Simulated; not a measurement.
Consider the substitution at a C–S bond: `OCSP` + `[NH2][AlH2]` → `OC[NH][AlH2]` + `PS`.

Calculated with an electronic-structure code (gas phase, PBE0-D4/def2-TZVP geometries, no zero-point term in ΔE). CCSD(T)/CBS adds triple-zeta CCSD(T) − MP2 to the extrapolated MP2 energy (def2 sets, frozen cores). This one scheme is used for every species. DFT in def2-TZVPP. HSE06 is defined as in plane-wave codes. Each species was taken in one conformer, which may not be the lowest.

`OCSP`:

```xyz
9

O     0.045    1.518    0.620
C     0.433    0.882   -0.550
S    -0.813   -0.235   -1.288
P    -0.917   -1.833    0.060
H    -0.046    0.857    1.314
H     1.357    0.305   -0.430
H     0.589    1.656   -1.304
H    -1.123   -1.126    1.280
H     0.474   -2.024    0.297
```

`[NH2][AlH2]`:

Z-matrix (Å, degrees):
```
N
Al 1 1.766
H 1 1.007 2 124.9
H 1 1.007 2 124.9 3 180.0
H 2 1.583 1 117.9 3 -180.0
H 2 1.583 1 117.9 3 0.0
```

`OC[NH][AlH2]`:

Cartesian coordinates in Å:
```
O -1.850 -0.914 0.379
C -0.567 -0.521 0.810
N -0.050 0.609 0.096
Al 1.413 0.690 -0.906
H -1.800 -1.073 -0.568
H -0.691 -0.306 1.876
H 0.151 -1.346 0.712
H -0.622 1.430 0.242
H 1.787 2.085 -1.552
H 2.229 -0.654 -1.089
```

`PS`:

```xyz
5

P     0.590   -0.308   -0.447
S    -1.027    0.685    0.491
H     0.221   -1.633   -0.097
H     1.516   -0.203    0.624
H    -1.300    1.459   -0.571
```

```
           level  ΔE (kJ/mol)  difference from CCSD(T)/CBS
     LDA (SPW92)          8.6                         -0.7
       r2SCAN-D4         11.5                          2.2
      r2SCANh-D4         10.4                          1.1
        HSE06-D4          8.9                         -0.4
         ωB97X-V          5.4                         -3.9
            BLYP          6.8                         -2.5
            PBE0          6.8                         -2.5
         r2SCANh          9.8                          0.5
         r2SCAN0          8.1                         -1.2
           HSE06          6.9                         -2.4
         LC-ωPBE          4.1                         -5.2
     HF/def2-SVP        -22.6                        -31.9
    MP2/def2-SVP         -7.5                        -16.8
CCSD(T)/def2-SVP        -12.1                        -21.4
   HF/def2-TZVPP         -4.3                        -13.6
    HF/CBS(def2)         -4.0                        -13.3
     CCSD(T)/CBS          9.3                            0
```

What do rigid-rotor, harmonic-oscillator terms from PBE0-D4/def2-TZVP frequencies (298.15 K, 1 bar) make of the CCSD(T)/CBS value? (Best estimate.)

The program gave: ΔZPE = -1.5 kJ/mol, ΔH = +7.5 kJ/mol, ΔS = 7 J/(mol·K), ΔG = +5.4 kJ/mol.

Largest T1 diagnostic among the species: 0.013.

At CCSD(T), def2-SVP lies −21.4 kJ/mol from the extrapolated value and def2-TZVPP −5.1 kJ/mol. From BLYP to BHLYP (50 % exact exchange), in def2-TZVPP and without D4, ΔE moves by −5.5 kJ/mol.

CCSD(T)/CBS has its own doubt, a few kJ/mol and more with outer-core shells, so smaller differences from it don't rank the levels.

Wall-clock times of runs on species here (5 to 10 atoms): CCSD(T)/def2-SVP single point (4 runs), 0.35 to 5.5 s each; LC-wPBE/def2-TZVPP single point (4 runs), 1.1 to 6 s each; r2SCAN-D4/def2-TZVPP single point (4 runs), 2.2 to 10 s each; wB97X-V/def2-TZVPP single point (4 runs), 3.1 to 16 s each; PBE0-D4/def2-TZVP relaxation (4 runs), 6 to 86 s each; PBE0-D4/def2-TZVP vibrational analysis (4 runs), 20 s to 4.5 min each. They ran on 2 threads of various AMD EPYC, Arm Neoverse and Intel Xeon processors (where recorded). Some hosts were shared, so the times are rough. The program was a development build.
